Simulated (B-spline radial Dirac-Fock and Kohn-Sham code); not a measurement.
**Auger decay of the K hole in No**

System: the free nobelium atom, configuration [Rn] 5f14 7s2.

Input file task.json (cfg lists n, l and occupation; rrms is the nuclear radius in fm):

```json
{"items": [{
  "Z": 102,
  "q": 0,
  "cfg": [[1, 0, 2], [2, 0, 2], [2, 1, 6], [3, 0, 2], [3, 1, 6], [3, 2, 10], [4, 0, 2], [4, 1, 6], [4, 2, 10], [4, 3, 14], [5, 0, 2], [5, 1, 6], [5, 2, 10], [5, 3, 14], [6, 0, 2], [6, 1, 6], [7, 0, 2]],
  "A": 259,
  "rrms": 5.8989,
  "do": ["binding", "quiet", "decay"],
  "holes": ["K", "L1", "L2", "L3", "M1", "M2", "M3", "M4", "M5", "N1", "N2", "N3", "N4", "N5", "N6", "N7"]
}]}
```

Launch: `python xray_run.py task.json out`

Level of theory: one-electron (LDA, Dirac) transition rates at Dirac-Fock energies; a B-spline atomic structure program. Kinetic energies are configuration averages from the vacuum level; the two-hole energies are estimated from single-hole states. The rates lack the Breit term, which in heavy atoms raises K-L1L1 and K-L1L2.

| transition | kinetic energy (eV) | width (meV) | share (%) |
| --- | --- | --- | --- |
| K-L1L1 | 90359.4 | 290 | 11.4 |
| K-L1L2 | 91333.5 | 503 | 19.9 |
| K-L1L3 | 97801.7 | 191 | 7.5 |
| K-L2L3 | 98700.5 | 397 | 15.7 |
| K-L3L3 | 105154.3 | 107 | 4.2 |
| K-L1M1 | 112142.6 | 121 | 4.8 |
| K-L1M2 | 112563.8 | 120 | 4.7 |
| K-L2M1 | 113101.0 | 84.0 | 3.3 |
| K-L2M3 | 115084.8 | 87.6 | 3.5 |
| K-L3M2 | 119945.6 | 71.3 | 2.8 |

The listed channels hold 78 % of the non-radiative rate. Summed by principal shells, of 2.53 eV in all: KLL 59.6 %, KLM 26.0 %, KLN 7.1 %, KMM 2.7 %, KLO 1.9 %, KMN 1.5 %.

Values without a named source are computed, but for edge energies of neutral atoms, which are taken from tables.
